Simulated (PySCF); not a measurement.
**Electric field gradients of TcMe(NCMe)O3 (SMILES CC#[N]->[Tc]([CH3])(=[O])(=[O])=[O])**

Geometry:
```tsv
atom	x (Å)	y (Å)	z (Å)
Tc1	0.037	-0.002	1.545
C2	-0.002	-0.010	3.607
H3	-1.051	0.038	3.931
H4	0.551	0.867	3.971
H5	0.467	-0.937	3.964
N6	0.047	0.012	-1.304
C7	0.010	0.008	-2.457
C8	-0.031	0.001	-3.907
H9	-1.069	0.103	-4.256
H10	0.382	-0.942	-4.291
H11	0.561	0.838	-4.305
O12	1.677	-0.038	1.234
O13	-0.746	1.432	1.205
O14	-0.806	-1.399	1.193
```

[PySCF 2.14 with density-fitted X2C routines: field gradients with picture change; PBE0/pcSseg-1 (x2c-TZVPall-2c with s functions decontracted on Tc), spin–orbit X2C-1e with SNSO screening, gas phase, finite nuclei, PBE0-D3(BJ)/def2-SVP geometry]

Quadrupole moments (barn): 99Tc -0.129, 17O -0.02558, 14N 0.02044. Density functionals give field gradients at transition metals only roughly, most of all for d10 centres.

Question: Give Vzz, the asymmetry η and eQq/h.

Answer: 
```
nucleus        atoms  Vzz (au)     η  eQq/h (MHz)
   99Tc          Tc1     1.475  0.01        -44.7
    17O  O12/O13/O14     0.925  0.77        -5.56
    14N           N6    -0.827  0.00        -3.97
```

Question: What do the heavy atoms' gradients become without picture change?

Answer: 
| atoms | with picture change | without |
| --- | --- | --- |
| Tc1 | 1.475 | 1.577 |

Vzz in au. Without picture change the untransformed operator acts on decoupled orbitals, whose amplitude near the nucleus is too large.

The PySCF run behind this (14 atoms in its input) took 5.8 min on one thread of Arm Neoverse V2, with a peak memory of 1.6 GiB. The host was shared, so the time is rough.
